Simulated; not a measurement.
Results of a calculation; reference values are marked as such.
All-electron atom: F+ in [He] 2s2 2p4.

Level of theory: non-relativistic Kohn-Sham, Wu-Cohen GGA, spin-polarised, spherical densities, point nucleus; open shells are filled with parallel spins first (a radial shooting solver on a logarithmic mesh with Libxc functionals).

Energy parts (eV):
total: -2690.359
kinetic: 2684.407
electron-nucleus: -6307.503
Hartree: 1194.948
exchange-correlation: -262.210

Orbitals (lengths in bohr, moments of r in powers of bohr):
orbital  occ.  eigenvalue (eV)  <1/r>    <r^2>     <r>
1s up       1        -682.8508  8.597  0.04227  0.1769
1s down     1        -681.0689  8.612  0.04205  0.1765
2s up       1         -48.7319  1.525    1.101  0.9566
2s down     1         -44.8022  1.493    1.150  0.9759
2p up       3         -29.9165  1.393    1.195  0.9657
2p down     1         -25.9295  1.349    1.317   1.009

The highest occupied level is 2p down at -25.930 eV. Spin moment in Bohr magnetons: 2. The electron density at the nucleus is 450.7 e/bohr^3. The spin density at the nucleus is -0.1042 e/bohr^3 (1s -0.6968, 2s 0.5926), a Fermi contact field of -5.46 T. The density falls to 0.001 e/bohr^3 at r = 2.74 bohr. For comparison, the ionisation energy in NIST's Atomic Spectra Database is 34.971 eV (measured). In exact Kohn-Sham theory the highest level is minus the ionisation energy, but local and semilocal functionals leave it too shallow, through self-interaction and a potential that decays too fast; potentials with the right tail come closer. Summed over all electrons, <r^2> = 7.236 bohr^2, which gives a Langevin (diamagnetic) susceptibility term of -5.73 x 10^-6 cm^3/mol. Virial ratio -V/T = 2.00222.

Cost: the run behind this took 0.14 s on one thread (processor not recorded).
